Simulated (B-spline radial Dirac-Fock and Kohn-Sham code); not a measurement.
# Elastic scattering of 193 eV electrons by the free meitnerium atom

Calculated with a radial finite-basis atomic code, using relativistic (Dirac) partial waves in the static field of the Dirac-Fock atom with Furness-McCarthy exchange, without polarisation or absorption potentials. Below a few hundred eV the neglected polarisation potential matters, most of all at small angles.

Input of the calculation (task.json; shells as n, l, electrons):

```json
{"items": [{
  "Z": 109,
  "q": 0,
  "cfg": [[1, 0, 2], [2, 0, 2], [2, 1, 6], [3, 0, 2], [3, 1, 6], [3, 2, 10], [4, 0, 2], [4, 1, 6], [4, 2, 10], [4, 3, 14], [5, 0, 2], [5, 1, 6], [5, 2, 10], [5, 3, 14], [6, 0, 2], [6, 1, 6], [6, 2, 7], [7, 0, 2]],
  "A": 277,
  "rrms": 6.0196,
  "do": "elastic",
  "energies": [[193.0, 0]],
  "theta": [0, 0.5, 1, 2, 4, 8, 12, 16, 24, 32, 45, 60, 75, 90, 105, 120, 135, 150, 165, 180]
}]}
```

Run with: `python xray2_run.py task.json out`

```csv
θ (°),dσ/dΩ (a₀²/sr),Sherman function
0,83.4,0.000
0.5,83.3,0.001
1,82.8,0.001
2,81.0,0.002
4,74.0,0.004
8,51.8,0.010
12,29.1,0.018
16,13.3,0.029
24,1.48,-0.008
32,0.300,-0.581
45,0.310,0.186
60,0.237,0.759
75,0.127,-0.873
90,0.982,-0.234
105,0.489,-0.124
120,0.234,0.352
135,0.860,0.103
150,0.0439,-0.412
165,2.50,-0.039
180,5.59,0.000
```

The total elastic cross section is 17.1 a₀², the first transport cross section 8.07 a₀² and the second, weighted with (3/2) sin²θ, 6.43 a₀². The mean deflection is ⟨1 − cos θ⟩ = 0.473, and 25 % of the collisions scatter beyond 90°.

On this grid of angles the cross section has minima near 32°, 75°, 120°, 150°, from interference among the few low partial waves with large phase shifts.
